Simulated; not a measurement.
All-electron atom: the einsteinium ion Es3+ in [Rn] 5f10.

Calculated with a radial shooting solver on a logarithmic mesh with Libxc functionals: non-relativistic Kohn-Sham, r2SCAN, spin-polarised, spherical densities, point nucleus; open shells are filled with parallel spins first (spin-orbit coupling, left out, can overturn this in heavy ions); meta-GGA in the generalised Kohn-Sham scheme; relativity is left out, which matters for an element this heavy.

Energy parts (eV):
| part | energy |
|---|---|
| total | -831267.64 |
| kinetic | 831113.57 |
| electron-nucleus | -1969865.77 |
| Hartree | 320850.47 |
| exchange-correlation | -13365.92 |

Orbitals (lengths in bohr, moments of r in powers of bohr; <r^-3> diverges for s and p1/2; r(max) is where P^2 peaks):
orbital  occ.  eigenvalue (eV)   r(max)  <r^-3>      <r>
1s up       1        -117122.6  0.01014       -  0.01527
1s down     1        -117122.6  0.01014       -  0.01527
2s up       1        -20674.35  0.05473       -  0.06372
2s down     1        -20674.32  0.05473       -  0.06371
2p up       3        -20046.63  0.04234   35380  0.05369
2p down     3        -20046.61  0.04234   35380  0.05369
3s up       1        -5366.781   0.1472       -   0.1577
3s down     1        -5365.558   0.1472       -   0.1577
3p up       3        -5055.420   0.1377    8152   0.1493
3p down     3        -5054.320   0.1377    8153   0.1493
3d up       5        -4474.285   0.1071    1492   0.1290
3d down     5        -4473.518   0.1071    1493   0.1290
4s up       1        -1430.905   0.3177       -   0.3315
4s down     1        -1430.747   0.3177       -   0.3315
4p up       3        -1282.633   0.3138    2190   0.3298
4p down     3        -1282.414   0.3138    2189   0.3298
4d up       5        -1005.677   0.3005   371.7   0.3237
4d down     5        -1005.294   0.3006   371.5   0.3236
4f up       7        -620.3319   0.2518   99.58   0.3056
4f down     7        -619.5232   0.2519   99.54   0.3056
5s up       1        -337.5611   0.6421       -   0.6731
5s down     1        -334.1691   0.6410       -   0.6718
5p up       3        -277.1776   0.6578   545.7   0.6970
5p down     3        -273.6456   0.6566   549.6   0.6956
5d up       5        -170.0687   0.6952   79.44   0.7602
5d down     5        -166.3153   0.6936   80.00   0.7592
6s up       1         -67.3203    1.368       -    1.497
6s down     1         -65.5201    1.380       -    1.519
6p up       3         -49.9339    1.486   87.35    1.656
6p down     3         -48.6014    1.503   82.22    1.683
5f up       7         -43.7000   0.8052   12.66    1.006
5f down     3         -40.1549   0.8053   12.48    1.022

The highest occupied level is 5f down at -40.155 eV. Spin moment in Bohr magnetons: 4. The electron density at the nucleus is 7.02e+05 e/bohr^3.

Time and hardware: the calculation behind this needed 0.26 s (wall time) on one thread (processor not recorded).
